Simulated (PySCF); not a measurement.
Related species of one series. Level of theory: core-valence-separated Tamm–Dancoff BHandHLYP/aug-pcX-1 (pcseg-1 on H, def2-SVPD on Ge) in PySCF, non-relativistic, gas phase, PBE0-D3(BJ)/def2-SVP geometry. The energies are unshifted. One conformer each. Roots within 0.03 eV on the same or equivalent atoms are summed; «strongest» means within the roots computed.

Task: Order them by the first intense line (a tenth or more of the edge's strongest) of the carbon K edge, lowest first.
A. `[OH:1][B:2]([OH:3])[GeH2:4][CH2:5][GeH3:6]`
B. `[CH3:1][NH:2][GeH2:3][CH2:4][GeH3:5]`
C. `[CH3:1][C:2]#[C:3][GeH2:4][CH2:5][GeH3:6]`

Result: C (283.25 eV), A (285.55 eV), B (285.72 eV).

```
                  SMILES  E (eV)                f  core hole on                           site                       polarised  strongest line (eV)            its f
 CC#[C][GeH2][CH2][GeH3]  283.25  0.107, sum of 2            C3                  alkyne carbon  across the triple bond (1s→π*)               283.48  0.110, sum of 2
O[B](O)[GeH2][CH2][GeH3]  285.55            0.025            C5  sp3 carbon bound to germanium                               –               285.72            0.035
  C[NH][GeH2][CH2][GeH3]  285.72            0.028            C4  sp3 carbon bound to germanium                               –               286.00            0.039
```

The range is 2.47 eV. The lines marked π* (up to 283.25 eV) lie below the first intense lines of the neutral species whose SMILES has no multiple bond at carbon (from 285.55 eV).

Run times: 3 timed runs behind this (inputs of 15 to 16 atoms) took 26 to 38 s of wall time each, on one thread of Arm Neoverse V1. The hosts were shared with other jobs, which can slow a run.
